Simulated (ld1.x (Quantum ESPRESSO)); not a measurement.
**Transferability test, PAW potential for H**

H, PAW, made with ld1.x (Quantum ESPRESSO) 7.5 (LDA (PZ), scalar-relativistic). Core none, reference 1s0.5 (charge +0.5). Waves: 1s (bound): rcut 0.80, rcutus 1.00 bohr; 1s channel at -0.2 Ry: rcut 0.80, rcutus 1.00 bohr. Local part: all-electron potential smoothed inside 0.75 bohr (lloc = -1). Core correction: none. Augmentation charge: PSQ, inside the norm-conserving radii.

Energies are relative to the spin-unpolarised reference configuration 1s0.5; without spin polarisation the order of configurations can differ from experiment. Spin-polarised rows fill each open shell by Hund’s rule, majority spin first.

```json
{"valence configuration": "1s1", "charge": "0", "ΔE all-electron (eV)": "-4.645", "error AE − PS (meV)": "0.0"}
{"valence configuration": "1s0.5 (spin-polarised)", "charge": "+0.5", "ΔE all-electron (eV)": "-0.387", "error AE − PS (meV)": "0.0"}
{"valence configuration": "1s1 (spin-polarised)", "charge": "0", "ΔE all-electron (eV)": "-5.542", "error AE − PS (meV)": "0.0"}
```

Levels in the configuration 1s0.5 (spin-polarised):

| level | all-electron (eV) | pseudo (eV) |
| --- | --- | --- |
| 1s up | -13.351 | -13.351 |

The run behind this needed 0.39 s on one thread (processor not recorded).
